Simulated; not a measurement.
Values are calculated unless marked as measured or tabulated.
Db4+, configuration [Rn] 5f14 6d1.

Code: a radial shooting solver on a logarithmic mesh with Libxc functionals. Model: scalar-relativistic Kohn-Sham, exchange-only r2SCAN, spin-polarised, spherical densities, finite nucleus; open shells are filled with parallel spins first (spin-orbit coupling, left out, can overturn this in heavy ions); meta-GGA in the generalised Kohn-Sham scheme; Fermi nuclear charge, rms radius 5.96 fm (estimated from 0.836 A^(1/3) + 0.57 fm).

Energy parts (eV):
| part | energy |
|---|---|
| total | -1073311.34 |
| kinetic | 1351263.19 |
| electron-nucleus | -2794782.80 |
| Hartree | 386407.31 |
| exchange | -16199.04 |

Orbitals (lengths in bohr, moments of r in powers of bohr; r(max) is where P^2 peaks):
| orbital | occ. | eigenvalue (eV) | r(max) | <r^4> |
|---|---|---|---|---|
| 1s up | 1 | -161835.8 | 0.006211 | 9.321e-08 |
| 1s down | 1 | -161835.8 | 0.006211 | 9.321e-08 |
| 2s up | 1 | -32013.85 | 0.03878 | 0.00001185 |
| 2s down | 1 | -32013.81 | 0.03878 | 0.00001185 |
| 2p up | 3 | -25095.64 | 0.03475 | 0.00001277 |
| 2p down | 3 | -25095.60 | 0.03475 | 0.00001277 |
| 3s up | 1 | -8461.743 | 0.1111 | 0.0004174 |
| 3s down | 1 | -8461.748 | 0.1111 | 0.0004174 |
| 3p up | 3 | -6590.800 | 0.1175 | 0.0005658 |
| 3p down | 3 | -6590.804 | 0.1175 | 0.0005658 |
| 3d up | 5 | -5290.311 | 0.09694 | 0.0004489 |
| 3d down | 5 | -5290.297 | 0.09694 | 0.0004489 |
| 4s up | 1 | -2358.274 | 0.2463 | 0.007922 |
| 4s down | 1 | -2358.255 | 0.2463 | 0.007923 |
| 4p up | 3 | -1749.378 | 0.2700 | 0.01199 |
| 4p down | 3 | -1749.365 | 0.2700 | 0.01199 |
| 4d up | 5 | -1251.090 | 0.2725 | 0.01467 |
| 4d down | 5 | -1251.071 | 0.2725 | 0.01467 |
| 4f up | 7 | -764.5526 | 0.2320 | 0.01418 |
| 4f down | 7 | -764.5349 | 0.2320 | 0.01418 |
| 5s up | 1 | -595.7682 | 0.4977 | 0.1247 |
| 5s down | 1 | -595.7050 | 0.4977 | 0.1247 |
| 5p up | 3 | -399.1075 | 0.5612 | 0.2167 |
| 5p down | 3 | -399.0655 | 0.5612 | 0.2168 |
| 5d up | 5 | -223.5703 | 0.6209 | 0.3990 |
| 5d down | 5 | -223.5429 | 0.6210 | 0.3985 |
| 5f up | 7 | -62.3052 | 0.7201 | 1.674 |
| 5f down | 7 | -62.1193 | 0.7198 | 1.616 |
| 6s up | 1 | -123.9947 | 1.026 | 2.721 |
| 6s down | 1 | -123.6672 | 1.025 | 2.677 |
| 6p up | 3 | -76.0276 | 1.246 | 6.752 |
| 6p down | 3 | -75.1982 | 1.241 | 6.551 |
| 6d up | 1 | -37.1200 | 1.670 | 29.15 |
| 6d down | 0 | -35.5754 | 1.651 | 28.73 |
| 6f up | 0 | -15.6570 | 3.379 | 404.7 |
| 7s up | 0 | -36.4743 | 2.350 | 71.16 |
| 7s down | 0 | -34.6941 | 2.348 | 73.91 |
| 7p up | 0 | -26.0624 | 3.006 | 181.2 |

The highest occupied level is 6d up at -37.120 eV. The density falls to 0.001 e/bohr^3 at r = 3.26 bohr.

The run behind this took 0.3 s of wall time on one thread (processor not recorded).
